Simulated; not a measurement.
A made-up structure of C2H5NSi, singlet:

```json
{"atom": "C1", "x (Å)": "-0.3495", "y (Å)": "1.5328", "z (Å)": "-0.6355"}
{"atom": "Si2", "x (Å)": "-0.4461", "y (Å)": "0.0712", "z (Å)": "-1.6159"}
{"atom": "C3", "x (Å)": "0.0154", "y (Å)": "-1.0077", "z (Å)": "0.9509"}
{"atom": "N4", "x (Å)": "0.3931", "y (Å)": "-1.0133", "z (Å)": "-0.2999"}
{"atom": "H5", "x (Å)": "-0.7456", "y (Å)": "2.4717", "z (Å)": "-1.0179"}
{"atom": "H6", "x (Å)": "0.2748", "y (Å)": "1.6701", "z (Å)": "0.2471"}
{"atom": "H7", "x (Å)": "1.0730", "y (Å)": "-1.7451", "z (Å)": "-0.5064"}
{"atom": "H8", "x (Å)": "0.4027", "y (Å)": "-1.6625", "z (Å)": "1.6890"}
{"atom": "H9", "x (Å)": "-0.6779", "y (Å)": "-0.2641", "z (Å)": "1.2509"}
```

It is relaxed with PBE-D4/def2-SVP and then PBE0-D4/def2-TZVP. Atoms count as bonded within 1.22 times the sum of their covalent radii (H–H: 0.88 Å). The end point is not checked to be a true minimum.

(1) Does its bonding change? (A judgement: the text doesn't fix the answer.)

## Answers

(1) Computed: No: no bond forms or breaks.

Where it ends: The first stage lowers the energy by 0.16 eV in 9 steps. It ends as C₂H₅NSi ([CH2][NH][Si][CH2]):
C1  (-0.312, 1.571, -0.703)
Si2  (-0.452, 0.104, -1.627)
C3  (0.025, -1.047, 0.996)
N4  (0.349, -0.989, -0.233)
H5  (-0.688, 2.505, -1.117)
H6  (0.226, 1.700, 0.235)
H7  (1.043, -1.673, -0.525)
H8  (0.488, -1.755, 1.680)
H9  (-0.738, -0.363, 1.356)
(Å)

Labels in which every atom is bracketed show which atoms are joined, not bond orders.

For scale, one of the runs: PBE0-D4/def2-TZVP relaxation, 160 basis functions, launched by `dft run in.yaml --threads 2 --pin off --events-out ev --progress --plain --max-ram 4352MiB`. The run took about 51 s on 2 CPU threads of an Arm Neoverse V1 (shared host).
